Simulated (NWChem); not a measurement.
Molecule: CH3ClN2OSi; SMILES N[Si@]1(Cl)N=CO1

```xyz
9

N     -1.9554     0.2082    -0.1662
Si    -0.2960    -0.0669    -0.1201
Cl     0.6452     1.7443    -0.0852
N      0.3947    -1.3823    -1.0758
C      0.7390    -1.8455     0.0726
O      0.3727    -1.0956     1.1437
H     -2.3770     1.0968     0.0711
H     -2.6251    -0.5277    -0.3542
H      1.2920    -2.7746     0.2822
```
Atoms are numbered in this order, from 1.

All runs use the structure optimised with PBE0/def2-SVP.

Give the principal values of the shielding tensors (ppm) of N1, Si2, Cl3, N4, C5 from BHandHLYP/pcSseg-1, GIAO (NWChem), with their diamagnetic and paramagnetic parts as GIAO splits them.


| atom | σ11 | σ22 | σ33 | isotropic | diamagnetic | paramagnetic |
|---|---|---|---|---|---|---|
| N1 | 199.9 | 215.7 | 265.3 | 226.9 | 320.3 | -93.4 |
| Si2 | 337.1 | 353.0 | 405.0 | 365.0 | 879.4 | -514.4 |
| Cl3 | 833.2 | 876.6 | 1062.1 | 924.0 | 1149.0 | -225.0 |
| N4 | -201.6 | -43.1 | 156.8 | -29.3 | 321.4 | -350.7 |
| C5 | -132.3 | 30.0 | 93.7 | -2.9 | 252.6 | -255.5 |
